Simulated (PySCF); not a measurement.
Compound: C5H9ClOSi2.
Structure used (GFN2-xTB), in Å, numbered top down from 1:
```xyz
18
C5H9ClOSi2 angstrom
Si     3.1385   -0.2796   -0.6371
O      1.6066    0.2638   -0.7999
C      0.4216    0.1824   -0.1919
C      0.1872   -0.5086    0.9405
Cl     1.5205   -1.3358    1.7070
C     -1.0749   -0.6627    1.6212
C     -2.2717   -0.3283    1.1212
Si    -2.4074    0.3989   -0.5933
C     -0.6274    1.0087   -0.8714
H      3.6786    0.3481   -1.8379
H      3.7718    0.2425    0.5703
H      3.2109   -1.7356   -0.7132
H     -0.9971   -1.1158    2.6021
H     -3.1461   -0.5189    1.7255
H     -3.3168    1.5482   -0.6539
H     -2.8042   -0.5991   -1.5971
H     -0.3641    1.0732   -1.9269
H     -0.5347    2.0249   -0.4770
```

Computed at PBE0/pcSseg-1 (PySCF, non-relativistic), with Q(17O) = −0.0256 b, Q(35Cl) = −0.0817 b: O2, 17O (I = 5/2): χzz = -9.934 MHz, η = 0.097; Cl5, 35Cl (I = 3/2): χzz = -72.66 MHz, η = 0.040.

(1) Where would the pure quadrupole (NQR) lines of 17O at O2 fall for the rigid, isolated species?

(2) Find the zero-field quadrupole resonance frequencies of 35Cl at Cl5.

(3) Apply the simplest Townes–Dailey estimate (no s hybridisation, no π bonding), ionic character = 1 − χzz/χ0, where χ0 is the coupling for one missing p electron along the bond: −109.74 MHz for 35Cl.

Results:

(1) From the eigenvalues of H = χ/[4I(2I − 1)] × [3Iz² − I(I + 1) + η(Ix² − Iy²)], steps between neighbouring levels, labelled as for η = 0: ±1/2↔±3/2 1.505 MHz, ±3/2↔±5/2 2.974 MHz (silyl ether oxygen).

(2) From ν = (|χ|/2)√(1 + η²/3): ν = 36.34 MHz (vinyl chlorine). For 37Cl the ratio of quadrupole moments, 0.7881, gives 28.64 MHz.

(3) Cl5 on C4: 1 − (-72.66)/(-109.74) = 0.34. In this model a purely covalent bond gives χ0 and a free halide ion gives zero; s hybridisation or π bonding, where present, is counted here as ionic character.

In a crystal, neighbours and librations shift these lines. GFN2-xTB bond lengths can be off by several hundredths of an ångström, more for odd bonds, and the gradients follow them. A larger basis could move these couplings by a tenth or more.

The run behind these numbers computed NMR shieldings as well. The run took 2.2 min on one thread, Intel Xeon at 2.50 GHz (x86_64), on a shared host, and the process peaked at 1.1 GiB of memory.

One conformer stands for the species.
